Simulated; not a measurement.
Reaction (formal exchange of groups at a C–C bond): `CCCCC(C)CC` + `[SbH3]` → `CC[CH2][SbH2]` + `CCC(C)C`

Isolated molecules relaxed with PBE0-D4/def2-TZVP; ΔE leaves out vibrations. CCSD(T)/CBS adds triple-zeta CCSD(T) − MP2 to the extrapolated MP2 energy (def2 sets, frozen cores). DFT in def2-TZVPP. B3LYP here is the variant with VWN-RPA as its local correlation; programs differ in this. def2 core potentials past Kr. For Sb outer-core shells are correlated without core-valence functions, which leaves a few kJ/mol of doubt a bond. Each species was taken in one conformer, which may not be the lowest.

**Question.** Is it downhill or uphill in electronic energy at CCSD(T)/CBS, and by how much? (Best estimate.)

**Answer.** The calculation gave: Downhill: ΔE = -4.9 kcal/mol.

**Question.** What do these levels give: r2SCAN-D4, B3LYP-D4, ωB97M-V, PBE, HF/def2-TZVPP, CCSD/def2-TZVPP? (Estimate.)

**Answer.** Computed: r2SCAN-D4 -3.9, B3LYP-D4 -4.3, ωB97M-V -3.0, PBE -5.1, HF/def2-TZVPP -3.9, CCSD/def2-TZVPP -3.5 kcal/mol.

Largest T1 diagnostic among the species: 0.014.

From PBE to PBE0 (25 % exact exchange), in def2-TZVPP and without D4, ΔE moves by +0.8 kcal/mol. The D4 term adds +1.0 kcal/mol with B3LYP and +0.8 kcal/mol with PBE0; it sums over pairs of atoms, weighted by their polarisabilities, and B3LYP, whose exchange is more repulsive, gets the larger term.

Wall-clock times of runs on species here: CCSD(T)/def2-TZVPP single point (4 runs), 5.5 s to 3.1 min each. They ran on 2 to 6 threads of AMD EPYC 7R13 or Intel Xeon Platinum 8259CL (where recorded), plus one NVIDIA H100 GPU for 2 of the runs. Some shared hosts and GPUs; development build.
